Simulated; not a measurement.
Values are calculated unless marked as measured or tabulated.
Task: Species: Cf43+. Configuration: [Kr] 4d10 4f9. Level of theory: Dirac Kohn-Sham, BLYP, spin-unpolarised, spherical densities, finite nucleus; open shells fill j = l - 1/2 first; Fermi nuclear charge, rms radius 5.84 fm (estimated from 0.836 A^(1/3) + 0.57 fm) (a radial shooting solver on a logarithmic mesh with Libxc functionals). Some entries of the table are withheld. Estimate them.

orbital,occ.,eigenvalue (hartree),<r^2> (bohr^2)
1s1/2,2,-5029.544,0.0002181
2s1/2,2,-1013.788,0.003175
2p1/2,2,-983.3507,(1)
2p3/2,4,-789.6295,(2)
3s1/2,2,-306.8126,0.02047
3p1/2,2,(3),0.01822
3p3/2,4,(4),0.02414
3d3/2,4,-224.7441,0.01793
3d5/2,6,-215.7973,0.01948
4s1/2,2,-122.7313,(5)
4p1/2,2,(6),(7)
4p3/2,4,(8),(9)
4d3/2,4,-92.63198,0.1040
4d5/2,6,-90.13629,0.1102
4f5/2,6,-77.01575,0.09333
4f7/2,3,-76.27899,0.09586

Result: 
(1) 2p1/2 <r^2> (bohr^2): 0.002150
(2) 2p3/2 <r^2> (bohr^2): 0.003306
(3) 3p1/2 eigenvalue (hartree): -292.6933
(4) 3p3/2 eigenvalue (hartree): -246.9757
(5) 4s1/2 <r^2> (bohr^2): 0.08918
(6) 4p1/2 eigenvalue (hartree): -116.2010
(7) 4p1/2 <r^2> (bohr^2): 0.08742
(8) 4p3/2 eigenvalue (hartree): -102.9169
(9) 4p3/2 <r^2> (bohr^2): 0.1094

Cost: the calculation behind this took 0.11 s of wall time on one thread (processor not recorded).
